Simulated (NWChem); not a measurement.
|  | SMILES | formula | geometry optimised at |
|---|---|---|---|
| A | [F][Ge][OH] | GeHOF, singlet | PBE0/def2-SVP |
| B | [OH][GeH] | GeH2O, singlet | PBE0/def2-SVP |
| C | [OH][Ge][Br] | GeHOBr, singlet | PBE0/def2-SVP |
| D | [OH][Ge][I] | GeHOI, singlet | PBE0/def2-SVP |

Rank by static isotropic polarisability, lowest first, as NWChem gives it at B3LYP/def2-SVPD; def2 core potentials past Kr. Flexible species stand in one conformer each, which need not be the lowest.

A (35.7 bohr³), B (39.1 bohr³), C (60.9 bohr³), D (77.1 bohr³)
